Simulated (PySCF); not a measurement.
# Computed structure and properties of Ce(Cp)3

System: Ce(Cp)3 (singlet in the valence; each metal's 4f electrons, 1 of them, lie in its core potential, out of spins and levels); start: template (C3h). Method: PySCF 2.14.0, RKS B3LYP, Ce lcecp-1-SVP with ECP47, C def2-SVP, H def2-SVP; non-relativistic Hamiltonian with scalar-relativistic core potentials where named; density fitting; no spin-orbit coupling.

Input of the relaxation:

```python
mol = gto.M(atom='''
Ce     0.00000    -0.00000     0.00000
C      2.37728    -1.21001     0.00000
C      2.37727    -0.37392    -1.15080
C      2.37727     0.97890    -0.71120
C      2.37727     0.97890     0.71120
C      2.37727    -0.37392     1.15080
H      2.42730    -2.30000     0.00000
H      2.42730    -0.71075    -2.18740
H      2.42730     1.86074    -1.35190
H      2.42730     1.86074     1.35190
H      2.42730    -0.71075     2.18740
C     -0.14075     2.66379     0.00000
C     -0.86481     2.24574    -1.15080
C     -2.03639     1.56933    -0.71120
C     -2.03639     1.56933     0.71120
C     -0.86481     2.24574     1.15080
H      0.77821     3.25210     0.00000
H     -0.59812     2.45748    -2.18740
H     -2.82510     1.17173    -1.35190
H     -2.82510     1.17173     1.35190
H     -0.59812     2.45748     2.18740
C     -2.23654    -1.45378    -0.00000
C     -1.51246    -1.87181    -1.15080
C     -0.34088    -2.54823    -0.71120
C     -0.34088    -2.54823     0.71120
C     -1.51246    -1.87181     1.15080
H     -3.20550    -0.95210    -0.00000
H     -1.82918    -1.74672    -2.18740
H      0.39780    -3.03247    -1.35190
H      0.39780    -3.03247     1.35190
H     -1.82918    -1.74672     2.18740''',
    basis={'Ce': 'lcecp-1-SVP', 'C': 'def2-SVP', 'H': 'def2-SVP'},
    ecp={'Ce': 'lcecp-1-SVP'},
    charge=0, spin=0)
mf = dft.RKS(mol, xc='B3LYP')
mf.grids.atom_grid = (50, 194)  # f atoms: unpruned, at least (60, 302)
mf = mf.density_fit()  # fitting sets: Ce AutoAux, C def2-universal-JKFIT, H def2-universal-JKFIT
mf.conv_tol = 1e-08; mf.max_cycle = 55
mf.kernel(dm0)  # dm0: converged density of the start geometry
# quasi-Newton relaxation in Cartesian coordinates to a largest gradient under 0.00045 Eh/bohr, steps kept in the point group
```

Run from Python with OMP_NUM_THREADS=8; the lines above give its settings. Where DIIS fails, smearing, a level shift and second-order steps follow.
It took 5.4 min on 8 threads of Arm Neoverse V2, on a shared host, from the converged density of the start.

Course of the relaxation:

```json
{"step": "0", "energy above end (eV)": "1.0347", "largest force component within the symmetry (eV/Å)": "1.049"}
{"step": "1", "energy above end (eV)": "0.6411", "largest force component within the symmetry (eV/Å)": "0.651"}
{"step": "2", "energy above end (eV)": "0.2557", "largest force component within the symmetry (eV/Å)": "0.225"}
{"step": "3", "energy above end (eV)": "0.1187", "largest force component within the symmetry (eV/Å)": "0.139"}
{"step": "4", "energy above end (eV)": "0.0457", "largest force component within the symmetry (eV/Å)": "0.121"}
{"step": "5", "energy above end (eV)": "0.0088", "largest force component within the symmetry (eV/Å)": "0.058"}
{"step": "6", "energy above end (eV)": "0.0008", "largest force component within the symmetry (eV/Å)": "0.024"}
{"step": "7", "energy above end (eV)": "0.0001", "largest force component within the symmetry (eV/Å)": "0.008"}
{"step": "8", "energy above end (eV)": "0.0000", "largest force component within the symmetry (eV/Å)": "0.002"}
```

Relaxed geometry (C3h):

```xyz
31

Ce    0.0000    0.0000    0.0000
C     2.6121   -1.2142    0.0000
C     2.5914   -0.3812   -1.1471
C     2.5877    0.9741   -0.7076
C     2.5877    0.9741    0.7076
C     2.5914   -0.3812    1.1471
H     2.6464   -2.3028    0.0000
H     2.6389   -0.7184   -2.1842
H     2.6151    1.8550   -1.3495
H     2.6151    1.8550    1.3495
H     2.6389   -0.7184    2.1842
C    -0.2546    2.8693    0.0000
C    -0.9656    2.4348   -1.1471
C    -2.1375    1.7540   -0.7076
C    -2.1375    1.7540    0.7076
C    -0.9656    2.4348    1.1471
H     0.6711    3.4432    0.0000
H    -0.6973    2.6446   -2.1842
H    -2.9141    1.3373   -1.3495
H    -2.9141    1.3373    1.3495
H    -0.6973    2.6446    2.1842
C    -2.3575   -1.6551    0.0000
C    -1.6258   -2.0536   -1.1471
C    -0.4502   -2.7281   -0.7076
C    -0.4502   -2.7281    0.7076
C    -1.6258   -2.0536    1.1471
H    -3.3175   -1.1404    0.0000
H    -1.9417   -1.9262   -2.1842
H     0.2989   -3.1923   -1.3495
H     0.2989   -3.1923    1.3495
H    -1.9417   -1.9262    2.1842
```

| contact | Å |
| --- | --- |
| Ce1–C4 (Cp) | 2.854 |
| Ce1–C14 (Cp) | 2.854 |
| Ce1–C24 (Cp) | 2.854 |

On the finer grid (75, 302):

The HOMO is -5.62 eV and the LUMO is -1.80 eV. The dipole about the centre of mass is 0.00 D, the set of Mulliken populations of Ce1 outside the core potential is s 2.25, p 6.44, d 1.59, f 0.05 and the D3(BJ) dispersion energy (not in the energies) is -1.959 eV.

```
atom  Mulliken (e)  Löwdin (e)  spin (e)
 Ce1          0.68        0.42      0.00
  C2         -0.02       -0.06      0.00
  C3         -0.09       -0.07      0.00
  C4         -0.05       -0.07      0.00
  C5         -0.05       -0.07      0.00
  C6         -0.09       -0.07      0.00
  H7          0.01        0.04      0.00
  H8          0.02        0.04      0.00
  H9          0.01        0.04      0.00
 H10          0.01        0.04      0.00
 H11          0.02        0.04      0.00
 C12         -0.02       -0.06      0.00
 C13         -0.09       -0.07      0.00
 C14         -0.05       -0.07      0.00
 C15         -0.05       -0.07      0.00
 C16         -0.09       -0.07      0.00
 H17          0.01        0.04      0.00
 H18          0.02        0.04      0.00
 H19          0.01        0.04      0.00
 H20          0.01        0.04      0.00
 H21          0.02        0.04      0.00
 C22         -0.02       -0.06      0.00
 C23         -0.09       -0.07      0.00
 C24         -0.05       -0.07      0.00
 C25         -0.05       -0.07      0.00
 C26         -0.09       -0.07      0.00
 H27          0.01        0.04      0.00
 H28          0.02        0.04      0.00
 H29          0.01        0.04      0.00
 H30          0.01        0.04      0.00
 H31          0.02        0.04      0.00
```

The 4f levels lie in the core potential and are missing. Their spin isn't counted.

No frequency check is given here. The steps kept the symmetry C3h of the start, so a lower state may lie off it.

Taking off one Cp (charge -1, singlet; the rest: singlet) in vacuum, both parts rigid, costs 7.38 eV; the small basis without counterpoise inflates it. Most of it is the attraction of opposite charges; other ways to part are cheaper, and one spin state was tried for the rest.

One start shape was tried, so this needn't be the lowest isomer.

An lcecp potential fixes the number of 4f electrons, so in runs with it no electron can move into or out of that shell.
